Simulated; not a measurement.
All-electron atom: Cm88+ in [He] 2s2 2p4. Method: scalar-relativistic Kohn-Sham, BLYP, spin-polarised, spherical densities, point nucleus; open shells are filled with parallel spins first (spin-orbit coupling, left out, can overturn this in heavy ions); computed with a radial shooting solver on a logarithmic mesh with Libxc functionals.

Unscreened Slater integrals over Kohn-Sham orbitals (eV). They are taken over the spin-up orbitals. Empty in this configuration: 3s.

integral    value
F0(2p,2p)  503.65
F2(2p,2p)  236.75
F0(2p,2s)  481.81
G1(2p,2s)  281.16
F0(2p,1s)  690.37
G1(2p,1s)  130.32
F0(2p,3s)  250.06
G1(2p,3s)  27.271
F0(2s,2s)  469.72
F0(2s,1s)  674.78
G0(2s,1s)  74.984
F0(2s,3s)  247.62
G0(2s,3s)  22.319
F0(1s,1s)  2057.0
F0(1s,3s)  296.04
G0(1s,3s)  17.604
F0(3s,3s)  191.99

Derived for the open shells (J is the average intra-shell exchange parameter used in DFT+U). 2p: J = F2/5 = 47.35 eV.

Run time: the calculation behind this took 0.14 s of wall time on one thread (processor not recorded).
